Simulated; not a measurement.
Consider the ligand exchange at a Ga–N bond: `[NH2][Ga]([SH])[SH]` + CH₃OH → `C[O][Ga]([SH])[SH]` + NH₃.

Computed with an electronic-structure code on PBE0-D4/def2-TZVP structures; ΔE is electronic, products minus reactants. CCSD(T)/CBS adds triple-zeta CCSD(T) − MP2 to the extrapolated MP2 energy (def2 sets, frozen cores). This one scheme is used for every species. Functionals use def2-TZVPP. For Ga outer-core shells are correlated without core-valence functions, which leaves a few kJ/mol of doubt a bond. Scalar relativity is left out up to krypton. Each species was taken in one conformer, which may not be the lowest.

Question: Is it downhill or uphill in electronic energy at CCSD(T)/CBS, and by how much? (Estimate.)

Answer: the program gave: Downhill: ΔE = -17.7 kJ/mol.

Question: What do these levels give: PBE-D4, r2SCAN-D4, ωB97X-V, ωB97M-V, PBE, r2SCAN, PBE0, HF/def2-TZVPP, MP2/def2-TZVPP, HF/CBS(def2), MP2/CBS(def2), CCSD/CBS(def2)? (Estimate.)

Answer: Computed: PBE-D4 -21.7, r2SCAN-D4 -23.0, ωB97X-V -19.4, ωB97M-V -18.7, PBE -19.8, r2SCAN -22.3, PBE0 -15.9, HF/def2-TZVPP -15.7, MP2/def2-TZVPP -21.3, HF/CBS(def2) -15.8, MP2/CBS(def2) -17.5, CCSD/CBS(def2) -15.6 kJ/mol.

Largest T1 diagnostic among the species: 0.013.

The D4 term adds −3.0 kJ/mol with B3LYP and −1.8 kJ/mol with PBE0; it sums over pairs of atoms, weighted by their polarisabilities, and B3LYP, whose exchange is more repulsive, gets the larger term. From PBE to PBE0 (25 % exact exchange), in def2-TZVPP and without D4, ΔE moves by +3.9 kJ/mol.

B3LYP here is the variant with VWN-RPA as its local correlation; programs differ in this.

Wall-clock times of runs on species here (4 to 10 atoms): PBE-D4/def2-TZVPP single point (4 runs), 1.1 to 5.5 s each; PBE0-D4/def2-TZVP vibrational analysis (3 runs), 7.5 to 82 s each. They ran on 2 to 4 threads of AMD EPYC 7R13 (where recorded). Some hosts were shared, and the program was a development build.
